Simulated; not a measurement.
Someone proposes this structure and relaxes it. H6S2Si2 (intended: SMILES S[SiH2][SiH2]S), flat 2D drawing with 0.05 A of noise.

```xyz
10

S     -3.0194    -1.1569    -0.0549
Si    -1.0476    -0.3280    -0.0841
Si     1.0044     0.4304    -0.0949
S      3.1133     1.0762     0.1216
H     -4.1764    -0.2742    -0.0233
H     -0.5682    -1.7151     0.0783
H     -1.5780     0.9834    -0.0023
H      1.5043    -1.0126     0.0211
H      0.5129     1.7617     0.0348
H      4.2547     0.2351     0.0038
```
Charge 0, spin multiplicity 1.

Question: Does this structure survive relaxation with PBE/def2-TZVP, restricted as run, and what comes out?

Answer: After 26 energy evaluations the energy has fallen by 135.4 kcal/mol and the intended bonds are there. The end point (C2): minimum.

Final geometry:
```xyz
10

S     -1.7855    -0.9892    -1.4187
Si    -1.1805    -0.0019     0.4008
Si     1.1699     0.0042     0.4308
S      1.8211     0.9804    -1.3787
H     -3.1128    -0.8670    -1.1719
H     -1.6789    -0.7316     1.6116
H     -1.7070     1.3988     0.4609
H      1.6948    -1.3960     0.5129
H      1.6371     0.7415     1.6494
H      3.1417     0.8609    -1.0971
```

Another start of this set ends 1.77 kcal/mol lower at this level (same bonds; that end against this one: another conformation, H–S–Si–Si torsions 38/64° against 179°; C1). Bonds are judged by distance (1.2 times the sum of covalent radii, 1.32 for bridging hydrogen, 1.5 where pieces are held stiffly; atoms across a flat four-ring of two O, N, S or halogen bridges, and doubly bridged s-block atoms, are not joined).
